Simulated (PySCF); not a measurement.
**Vertical excitation energies**

Species: C₆H₈Si.
Cartesian coordinates in Å at the PBE0-D3(BJ)/def2-SVP level; atoms count from 1:
```
atom  x, y, z in Å
C1     3.292   -0.653   -0.173
C2     2.136   -0.413   -0.471
Si3    0.386   -0.052   -0.904
C4    -0.827   -1.275   -0.107
C5    -1.640   -0.382    0.794
C6    -1.378    0.933    0.832
C7    -0.275    1.496   -0.026
H8     4.314   -0.863    0.088
H9     0.289    0.012   -2.392
H10   -0.308   -2.067    0.460
H11   -1.459   -1.792   -0.849
H12   -2.435   -0.814    1.411
H13   -1.956    1.601    1.481
H14    0.500    1.996    0.580
H15   -0.653    2.257   -0.731
```

Computed, not measured: TDDFT B3LYP/def2-SVPD, vertical, gas phase, core orbitals frozen in the response (PySCF 2.14.0, density-fitted response routines).

```tsv
state	E (eV)	λ (nm)	ν̃ (cm⁻¹)	f	|μ| (D)	symmetry	main configurations (H = HOMO, L = LUMO)
S1	5.86	211.5	47290	0.0003	0.12	–	H→L (98%)
S2	5.92	209.6	47720	0.0009	0.20	–	H→L+1 (98%)
S3	5.93	209.2	47810	0.0000	0.02	–	H-2→L (53%), H-1→L+1 (37%)
S4	6.08	203.8	49060	0.0006	0.16	–	H-1→L+1 (51%), H-2→L (40%)
S5	6.09	203.6	49120	0.010	0.66	A′	H-1→L (50%), H-2→L+1 (41%)
S6	6.63	187.1	53450	0.0029	0.34	A′	H→L+3 (89%), H→L+4 (8%)
S7	6.80	182.3	54870	0.0006	0.15	–	H-1→L+2 (90%)
S8	6.92	179.2	55810	0.152	2.41	A″	H→L+2 (83%)
S9	7.18	172.7	57900	0.0026	0.31	A″	H-2→L+2 (93%)
S10	7.19	172.6	57950	0.0038	0.37	A′	H→L+4 (82%), H→L+5 (9%)
```

Triplets (Tamm–Dancoff): T1 4.34 eV, H→L+2 (92%); T2 4.89 eV, H-1→L (44%), H-2→L+1 (33%), H-3→L (9%); T3 5.32 eV, H-2→L (48%), H-1→L+1 (35%); T4 5.32 eV, H-2→L+1 (49%), H-1→L (34%).

The lowest singlet lies at 5.86 eV (211 nm, ultraviolet) and is dark (f under 0.0005); its leading configuration is HOMO→LUMO (98%). The most intense listed level is S8 at 6.92 eV (179 nm, f = 0.152), 1.06 eV above S1. S4/S5 and S9/S10 lie within about 0.01 eV of each other in each set. Löwdin shares by element: HOMO carbon 83% or more (atoms not listed hold the other 17%); LUMO carbon 57% or more, silicon 17%, hydrogen 6% or more (atoms not listed hold the other 20%). Orbital energies (eV): HOMO-3 -8.70, HOMO-2 -7.81, HOMO-1 -7.64, HOMO -6.93, LUMO -0.29, LUMO+1 -0.21, LUMO+2 0.15. Of the 10 states listed, 2 reach f = 0.01 and 2 stay under 0.0005. Weighted by f, the mean energy of these states is 6.87 eV. All these states lie below the vertical ionisation energy of 9.12 eV (ΔSCF). Symmetry labels in Cs follow from the direction of the transition dipole and are given only for states with f of 0.002 or more. Only the lowest 10 singlets were computed, as vertical energies without vibronic structure.

The TDDFT B3LYP/def2-SVPD run behind this (15 atoms in its input) took 3.9 min of wall time on one thread of Arm Neoverse V2, with a peak memory of 0.86 GiB. The host was shared, so the time is rough.
